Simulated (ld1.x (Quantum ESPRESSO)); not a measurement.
# Plane-wave convergence, PAW potential for copper (Cu)

ld1.x (Quantum ESPRESSO) 7.5 input, shortened:

```
&input
   title='Cu', zed=29., rel=1, dft='PZ', iswitch=3,
   config='[Ar] 3d10 4s1 4p0'
 /
 &inputp
   pseudotype=3, lpaw=.true., tm=.true., lloc=-1, rcloc=1.75,
   nlcc=.true., new_core_ps=.true., rcore=0.65,
   which_augfun='BG', rmatch_augfun=0.65
 /
6
4S  1  0   1.00   0.00  1.40  1.95  0.0
4S  1  0   0.00   0.05  1.40  1.95  0.0
3P  2  1   6.00   0.00  1.15  1.30  0.0
4P  3  1   0.00   0.00  1.15  1.30  0.0
3D  3  2  10.00   0.00  0.85  1.00  0.0
3D  3  2   0.00   2.55  0.85  1.00  0.0
 &test
   configts(1)='3p6 3d10 4s1 4p0'
 /
```

The pseudo-atom Hamiltonian at the reference potential is diagonalised in spherical Bessel functions j_l(qr) that vanish at 20 bohr, with q² up to the cutoff. All-electron valence levels (Ry): 4s -0.3576, 3p -5.2942, 4p -0.0577, 3d -0.3913.

Task: How do the lowest levels (Ry) of each channel move with the cutoff, and are there ghosts?

Result:

```json
{"cutoff (Ry)": "8", "s #1": "-0.3562", "s #2": "0.0116", "p #1": "-2.9724", "p #2": "-0.0090", "p #3": "0.0747", "d #1": "0.0657", "d #2": "0.1538", "f #1": "0.1137", "Σ f·Δε (mRy)": "18503.3"}
{"cutoff (Ry)": "15", "s #1": "-0.3575", "s #2": "0.0114", "p #1": "-4.6512", "p #2": "-0.0285", "p #3": "0.0644", "d #1": "0.0655", "d #2": "0.1530", "f #1": "0.1137", "Σ f·Δε (mRy)": "8428.0"}
{"cutoff (Ry)": "21", "s #1": "-0.3576", "s #2": "0.0114", "p #1": "-5.0368", "p #2": "-0.0347", "p #3": "0.0619", "d #1": "0.0654", "d #2": "0.1519", "f #1": "0.1137", "Σ f·Δε (mRy)": "6112.9"}
{"cutoff (Ry)": "35", "s #1": "-0.3576", "s #2": "0.0114", "p #1": "-5.2743", "p #2": "-0.0420", "p #3": "0.0594", "d #1": "0.0647", "d #2": "0.1459", "f #1": "0.1137", "Σ f·Δε (mRy)": "4680.5"}
{"cutoff (Ry)": "45", "s #1": "-0.3576", "s #2": "0.0114", "p #1": "-5.2913", "p #2": "-0.0458", "p #3": "0.0582", "d #1": "0.0574", "d #2": "0.0976", "f #1": "0.1137", "Σ f·Δε (mRy)": "4505.7"}
{"cutoff (Ry)": "60", "s #1": "-0.3576", "s #2": "0.0114", "p #1": "-5.2933", "p #2": "-0.0526", "p #3": "0.0562", "d #1": "-0.2154", "d #2": "0.0673", "f #1": "0.1137", "Σ f·Δε (mRy)": "1765.4"}
{"cutoff (Ry)": "90", "s #1": "-0.3576", "s #2": "0.0114", "p #1": "-5.2941", "p #2": "-0.0575", "p #3": "0.0549", "d #1": "-0.3838", "d #2": "0.0668", "f #1": "0.1137", "Σ f·Δε (mRy)": "76.8"}
{"cutoff (Ry)": "110", "s #1": "-0.3576", "s #2": "0.0114", "p #1": "-5.2942", "p #2": "-0.0576", "p #3": "0.0549", "d #1": "-0.3900", "d #2": "0.0668", "f #1": "0.1137", "Σ f·Δε (mRy)": "14.4"}
{"cutoff (Ry)": "160", "s #1": "-0.3576", "s #2": "0.0114", "p #1": "-5.2942", "p #2": "-0.0576", "p #3": "0.0549", "d #1": "-0.3910", "d #2": "0.0668", "f #1": "0.1137", "Σ f·Δε (mRy)": "3.9"}
{"cutoff (Ry)": "200", "s #1": "-0.3576", "s #2": "0.0114", "p #1": "-5.2942", "p #2": "-0.0577", "p #3": "0.0549", "d #1": "-0.3913", "d #2": "0.0668", "f #1": "0.1137", "Σ f·Δε (mRy)": "1.3"}
{"cutoff (Ry)": "300", "s #1": "-0.3576", "s #2": "0.0114", "p #1": "-5.2943", "p #2": "-0.0577", "p #3": "0.0549", "d #1": "-0.3914", "d #2": "0.0668", "f #1": "0.1137", "Σ f·Δε (mRy)": "0.2"}
{"cutoff (Ry)": "400", "s #1": "-0.3576", "s #2": "0.0114", "p #1": "-5.2943", "p #2": "-0.0577", "p #3": "0.0549", "d #1": "-0.3914", "d #2": "0.0668", "f #1": "0.1137", "Σ f·Δε (mRy)": "0.0"}
```

Result: no extra level below or beside the all-electron valence levels (s, p, d, f tested); 10 mRy is reached at 140 Ry and 1 mRy at 230 Ry.

Test run stopped at test 5 of 9 (negative rho), 3 before it not solved.

Time and hardware: the calculation behind this took 2 s (wall time) on one thread (processor not recorded).
